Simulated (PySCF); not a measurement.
Cr(II): square planar complexes compared

All values are computed with PySCF: state-averaged CASSCF of the d shell with SC-NEVPT2, spin-free X2C, triple-zeta basis on the metal and double-zeta on the ligands, mean-field spin-orbit coupling; DFT geometries.

```json
{"complex": "[Cr(SH)4]2-", "point group": "C4h", "M–L / Å": "2.41", "L–M–L / °": "90–180", "solvent": "water"}
{"complex": "[Cr(NCSe)4]2-", "point group": "Cs", "M–L / Å": "2.01", "L–M–L / °": "90–175", "solvent": "water"}
{"complex": "[CrF4]2-", "point group": "D4h", "M–L / Å": "1.94", "L–M–L / °": "90–180", "solvent": "water"}
{"complex": "[Cr(OH)4]2-", "point group": "S4", "M–L / Å": "2.00", "L–M–L / °": "90–178", "solvent": "water"}
```

Q: What are the ground states and moments?

A: 
```json
{"complex": "[Cr(SH)4]2-", "shell": "d4", "ground state (NEVPT2)": "5Bg", "total orbital splitting (CASSCF fit) / cm⁻¹": "15867", "μeff(300 K) / μB": "4.89"}
{"complex": "[Cr(NCSe)4]2-", "shell": "d4", "ground state (NEVPT2)": "5A'", "total orbital splitting (CASSCF fit) / cm⁻¹": "21410", "μeff(300 K) / μB": "4.89"}
{"complex": "[CrF4]2-", "shell": "d4", "ground state (NEVPT2)": "5B1g", "total orbital splitting (CASSCF fit) / cm⁻¹": "23823", "μeff(300 K) / μB": "4.88"}
{"complex": "[Cr(OH)4]2-", "shell": "d4", "ground state (NEVPT2)": "5B", "total orbital splitting (CASSCF fit) / cm⁻¹": "25260", "μeff(300 K) / μB": "4.89"}
```

Time and hardware: 4 timed runs behind this (inputs of 5 to 13 atoms) took 8.4 s to 2.4 min of wall time each, on one thread of various Arm Neoverse and Intel Xeon processors. The hosts were shared with other jobs, which can slow a run.
